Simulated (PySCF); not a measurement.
Compound: C6H14Si3.
Numbering: `[CH3:1][C:2]1=[CH:3][Si@@H:4]([CH2:5][SiH3:6])[CH:7]=[CH:8][SiH2:9]1`

Definitions: NICS(0) = −σiso at the ring centroid; NICS(1) = −σiso and NICS(1)zz = −σzz at ±1 Å along the ring normal z. Level: GIAO PBE0/pcSseg-1 (PySCF, non-relativistic, gas phase) on the GFN2-xTB geometry, one conformer.

Ring bond lengths (Å), with Mayer bond orders in brackets: C2–C3 1.334 (1.91), C3–Si4 1.876 (0.90), Si4–C7 1.884 (0.89), C7–C8 1.330 (1.95), C8–Si9 1.876 (0.91), Si9–C2 1.888 (0.86).

Give the NICS values of each ring in ppm.

| ring | type | NICS(0) | NICS(1), two faces | NICS(1)zz, two faces | rms pucker (Å) | centre to ring atoms, mean (Å) |
| --- | --- | --- | --- | --- | --- | --- |
| C2–C3–Si4–C7–C8–Si9 | 6-membered ring with 2 Si; formal bonds 2 double, 4 single | 0.7 | -0.8 / -0.8 | 4.0 / 5.1 | 0.01 | 1.70 |

What do they say, and how far can they be read as aromaticity?

- C2–C3–Si4–C7–C8–Si9: mean NICS(1)zz 4.5 ppm, deshielded. Si4, Si9 have four or more neighbours, so the value isn't read as a sign of a π ring current.

Give the inner angles of the rings and the Hirshfeld charges of the ring atoms.

- C2–C3–Si4–C7–C8–Si9: C2 123.2° (-0.069 e), C3 126.1° (-0.145 e), Si4 110.1° (+0.350 e), C7 124.5° (-0.130 e), C8 125.0° (-0.132 e), Si9 110.9° (+0.324 e); sum 719.9° against 720° for a flat convex ring.

The values belong to the conformer `[CH3:1][C:2]1=[CH:3][Si@@H:4]([CH2:5][SiH3:6])[CH:7]=[CH:8][SiH2:9]1`: C3–Si4–C5–Si6 -57°.

Cost: the PBE0/pcSseg-1 NMR shielding run behind this (23 atoms in its input) needed 2.1 min on one thread of Arm Neoverse N1, with a peak memory of 1.1 GiB. The host was shared, so the time is rough.
